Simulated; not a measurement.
Species: W IV. Configuration: [Xe] 4f14 5d3.

Calculated with a radial shooting solver on a logarithmic mesh with Libxc functionals: scalar-relativistic Kohn-Sham, r2SCAN, spin-polarised, spherical densities, finite nucleus; open shells are filled with parallel spins first (spin-orbit coupling, left out, can overturn this in heavy ions); meta-GGA in the generalised Kohn-Sham scheme; Fermi nuclear charge, rms radius 5.3658 fm.

Energy parts (hartree):
total: -16139.9876
kinetic: 17778.9595
electron-nucleus: -39827.4568
Hartree: 6231.0341
exchange-correlation: -322.5245

Orbitals (lengths in bohr, moments of r in powers of bohr; r(max) is where P^2 peaks; r(90%) holds 90 % of the orbital's charge):
orbital  occ.  eigenvalue (hartree)       <r^4>   r(max)  r(90%)
1s down     1             -2557.452   5.826e-07  0.01146  0.0334
1s up       1             -2557.451   5.826e-07  0.01146  0.0334
2s up       1             -443.2551  0.00008759  0.06565   0.120
2s down     1             -443.2461  0.00008758  0.06565   0.120
2p up       3             -387.7117  0.00006884  0.05389   0.113
2p down     3             -387.7049  0.00006884  0.05388   0.113
3s up       1             -103.2659    0.003208   0.1851   0.294
3s down     1             -103.2659    0.003208   0.1851   0.294
3p up       3             -86.73937    0.003458   0.1832   0.301
3p down     3             -86.73867    0.003458   0.1832   0.301
3d up       5             -67.69249    0.002682   0.1495   0.283
3d down     5             -67.68803    0.002682   0.1495   0.283
4s up       1             -22.35865     0.07543   0.4207   0.645
4s down     1             -22.35279     0.07547   0.4207   0.645
4p up       3             -16.91344      0.1004   0.4411   0.694
4p down     3             -16.90853      0.1004   0.4411   0.694
4d up       5              -9.97507      0.1485   0.4523   0.766
4d down     5              -9.96897      0.1480   0.4524   0.766
5s up       1              -4.05949       2.440   0.9651    1.54
5s down     1              -3.99867       2.347   0.9612    1.52
5p up       3              -2.72087       4.599    1.093    1.81
5p down     3              -2.63409       4.353    1.084    1.78
4f up       7              -2.30340      0.5134   0.4300    1.01
4f down     7              -2.28889      0.4794   0.4298   0.997
5d up       3              -1.18395       19.96    1.432    2.62
5d down     0              -1.05370       20.42    1.399    2.63
6s up       0              -1.04671       77.90    2.354    3.66
6s down     0              -0.91859       93.81    2.417    3.85
6p up       0              -0.75264       171.8    2.864    4.47

The highest occupied level is 5d up at -32.217 eV. Summed over all electrons, <r^2> = 35.58 bohr^2, which gives a Langevin (diamagnetic) susceptibility term of -28.2 x 10^-6 cm^3/mol. The density falls to 0.001 e/bohr^3 at r = 3.39 bohr. The spin density at the nucleus is -18.69 e/bohr^3 (1s 0.05, 2s -1.96, 3s 0.65, 4s 2.86, 5s -20.30). The electron density at the nucleus is 1.515e+06 e/bohr^3 (large components only). For comparison, the ionisation energy in NIST's Atomic Spectra Database is 38.2 eV (semi-empirical). In exact Kohn-Sham theory the highest level is minus the ionisation energy, but local and semilocal functionals leave it too shallow, through self-interaction and a potential that decays too fast; potentials with the right tail come closer.

Run time: the run behind this took 0.32 s on one thread (processor not recorded).
